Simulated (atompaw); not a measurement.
**LDA (PW92) PAW (atompaw) dataset for phosphorus (P), scalar-relativistic all-electron reference.**

P, PAW, made with atompaw 4.2.0.5 (LDA (PW92), scalar-relativistic). Core [He], reference 2s2 2p6 3s2 3p3. Waves: 2s (bound): rc 0.80 bohr; 3s (bound): rc 0.80 bohr; 2p (bound): rc 0.65 bohr; 3p (bound): rc 1.00 bohr. Local part: bessel scheme, radius 0.75 bohr. Core correction: smooth core density matched at 0.65 bohr. Augmentation charge: sinc compensation charge, radius 0.90 bohr; PAW radius 1.00 bohr; waves and projectors: custom polynom2 7 10 vanderbiltortho.

Question: Is a potential produced?

Answer: No. atompaw 4.2.0.5 stopped with "atompaw: The overlap operator has at least one negative eigenvalue!": the overlap operator built from these waves and projectors is not positive definite.

The atompaw run behind this lasted 1.4 s of wall time on one thread (processor not recorded).
